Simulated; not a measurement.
`F[SiH2]O[SiH3]` + CH₃OH → `CO[SiH2]O[SiH3]` + H–F at 500 K and 1 bar (ligand exchange at the Si–F bond).

Program: an electronic-structure code. Geometries: PBE0-D4/def2-TZVP. ΔE: electronic, gas phase. CCSD(T)/CBS adds triple-zeta CCSD(T) − MP2 to the extrapolated MP2 energy (def2 sets, frozen cores). This one scheme is used for every species. Each species was taken in one conformer, which may not be the lowest.

```
          species  CCSD(T)/CBS energy (Eh)  H − E (kJ/mol)  S (J/(mol·K))
 `F[SiH2]O[SiH3]`               -756.28164           174.7          408.2
            CH₃OH               -115.61712           157.0          265.4
`CO[SiH2]O[SiH3]`               -771.48835           291.9          473.1
              H–F               -100.39570            39.4          188.7
```

H − E and S are ideal-gas, rigid-rotor, harmonic terms from PBE0-D4/def2-TZVP, for one conformer and one mirror image of each species. 1 Eh = 2625.50 kJ/mol, R = 8.31446 J/(mol·K).

Problem. By hand: ΔE, ΔH, ΔS and ΔG.

Solution. ΔE = (-771.48835) + (-100.39570) − (-756.28164) − (-115.61712) = 0.01471 Eh = 38.6 kJ/mol. Δ(H − E) = 291.9 + 39.4 − 174.7 − 157.0 = -0.4, so ΔH = 38.2 kJ/mol. ΔS = 473.1 + 188.7 − 408.2 − 265.4 = -11.8 J/(mol·K). ΔG = 38.2 − 500 × (-11.8)/1000 = 44.1 kJ/mol.

Problem. By hand: the equilibrium constant, and the temperature at which ΔG would vanish if ΔH and ΔS stayed fixed.

Solution. log₁₀ K = −ΔG/(RT ln 10) = -4.6. ΔH and −TΔS have one sign here, so there is no such temperature.

The number of gas molecules stays the same, so ΔS is small and ΔH decides. A doubt of 5 kJ/mol in ΔE shifts log₁₀ K by 0.5 here. Other conformers and mirror images would add mixing entropy, several J/(mol·K) or more a flexible species. Modes under 60 cm⁻¹, often nearly free rotors, make the harmonic entropy too high. These are equilibria of isolated gas molecules and say nothing of rates. Largest T1 diagnostic: 0.011 (customary marks: 0.02 for closed shells, 0.045 for open ones).

ΔS is within the doubt of such terms, so its sign, and with it that verdict, could turn.

Wall-clock times of runs on species here (2 to 13 atoms): PBE0-D4/def2-TZVP relaxation (4 runs), 0.76 s to 2.4 min each; PBE0-D4/def2-TZVP vibrational analysis (4 runs), 1.2 s to 3.3 min each. They ran on 2 to 4 threads of Arm Neoverse V1 (where recorded). Some hosts were shared, so the times are rough. The program was a development build.
